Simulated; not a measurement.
The numbers below are computed, except where a source is named.
Species: Sn. Configuration: [Kr] 4d10 5s1 5p3 (not the ground configuration).

Level of theory: scalar-relativistic Kohn-Sham, r2SCAN, spin-polarised, spherical densities, finite nucleus; open shells are filled with parallel spins first (spin-orbit coupling, left out, can overturn this in heavy ions); meta-GGA in the generalised Kohn-Sham scheme; Fermi nuclear charge, rms radius 4.6519 fm (a radial shooting solver on a logarithmic mesh with Libxc functionals).

Energy parts (eV):
part                       energy
total                 -168105.258
kinetic                175514.255
electron-nucleus      -406450.556
Hartree                 67332.777
exchange-correlation    -4501.733

Orbitals (lengths in bohr, moments of r in powers of bohr):
| orbital | occ. | eigenvalue (eV) | <r^4> | <r^2> |
|---|---|---|---|---|
| 1s up | 1 | -29067.96 | 3.412e-06 | 0.001143 |
| 1s down | 1 | -29067.84 | 3.412e-06 | 0.001143 |
| 2s up | 1 | -4404.428 | 0.0005928 | 0.01856 |
| 2s down | 1 | -4404.431 | 0.0005928 | 0.01856 |
| 2p up | 3 | -3950.979 | 0.0004272 | 0.01467 |
| 2p down | 3 | -3950.923 | 0.0004272 | 0.01467 |
| 3s up | 1 | -856.9369 | 0.02625 | 0.1311 |
| 3s down | 1 | -856.8592 | 0.02624 | 0.1311 |
| 3p up | 3 | -707.6756 | 0.02787 | 0.1320 |
| 3p down | 3 | -707.5808 | 0.02786 | 0.1319 |
| 3d up | 5 | -478.3371 | 0.02553 | 0.1175 |
| 3d down | 5 | -478.2501 | 0.02551 | 0.1175 |
| 4s up | 1 | -138.4657 | 0.8634 | 0.7611 |
| 4s down | 1 | -138.2430 | 0.8615 | 0.7615 |
| 4p up | 3 | -93.1943 | 1.262 | 0.8999 |
| 4p down | 3 | -92.9883 | 1.241 | 0.8967 |
| 4d up | 5 | -27.6179 | 4.030 | 1.456 |
| 4d down | 5 | -27.0857 | 3.492 | 1.388 |
| 5s up | 1 | -12.8014 | 65.46 | 6.443 |
| 5s down | 0 | -8.5847 | 68.11 | 6.442 |
| 5p up | 3 | -5.3189 | 183.9 | 10.48 |

The highest occupied level is 5p up at -5.319 eV. The configuration is held as typed, so some empty levels lie below it. The density falls to 0.001 e/bohr^3 at r = 4.76 bohr. Spin moment in Bohr magnetons: 4. Summed over all electrons, <r^2> = 61.38 bohr^2, which gives a Langevin (diamagnetic) susceptibility term of -48.6 x 10^-6 cm^3/mol. The spin density at the nucleus is 39.67 e/bohr^3 (1s -0.05, 2s 0.35, 3s 0.25, 4s 1.01, 5s 38.09).

The calculation behind this took 0.31 s (wall time) on one thread (processor not recorded).
